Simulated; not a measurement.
Start from `CO[SiH](O)[SiH3]` and change one atom or group to get `CO[SiH](O)S`.

PBE0-D4/def2-TZVP geometries, multiplicity 1. Each molecule was computed in one conformer, which needn't be the lowest.

| property | `CO[SiH](O)[SiH3]` |
| --- | --- |
| LUMO energy (PBE/def2-TZVPP) / eV | -0.93 |
| HOMO–LUMO gap (ωB97M-V/def2-TZVPP) / eV | 11.55 |
| HOMO–LUMO gap (PBE0/def2-TZVPP) / eV | 7.80 |
| HOMO–LUMO gap (B3LYP/def2-TZVPP) / eV | 7.39 |
| LUMO energy (PBE0/def2-TZVPP) / eV | -0.09 |
| HOMO energy (PBE/def2-TZVPP) / eV | -6.66 |

Task: What does the change do to each property? (An estimate is asked.)

Result: Computed: 
```
                               property  `CO[SiH](O)S`  shift
      LUMO energy (PBE/def2-TZVPP) / eV          -0.48   0.45
HOMO–LUMO gap (ωB97M-V/def2-TZVPP) / eV          12.12   0.57
   HOMO–LUMO gap (PBE0/def2-TZVPP) / eV           8.12   0.32
  HOMO–LUMO gap (B3LYP/def2-TZVPP) / eV           7.57   0.18
     LUMO energy (PBE0/def2-TZVPP) / eV           0.48   0.57
      HOMO energy (PBE/def2-TZVPP) / eV          -6.37   0.29
```

With PBE0 the HOMO rises by 0.26 eV and the LUMO rises by 0.57 eV, so the gap widens by about 0.31 eV. PBE moves the HOMO by 0.29 eV and ωB97M-V by 0.10 eV.

B3LYP here is the variant with VWN-RPA as its local correlation; programs differ in this.

Positive LUMOs are unbound, so they and the gaps depend on the basis.

Wall-clock times of runs on species here (11 to 13 atoms): PBE0-D4/def2-TZVPP single point (2 runs), 3.6 to 4.8 s each; B97M-V/def2-TZVPP single point, 15 s; wB97M-V/def2-TZVPP single point (2 runs), 14 to 18 s each; PBE0-D4/def2-TZVP relaxation (2 runs), 70 s to 2.1 min each; PBE0-D4/def2-TZVP vibrational analysis, 4.1 min. They ran on 4 threads of Arm Neoverse V1 (where recorded). Some hosts were shared with other jobs. The program was a development build.
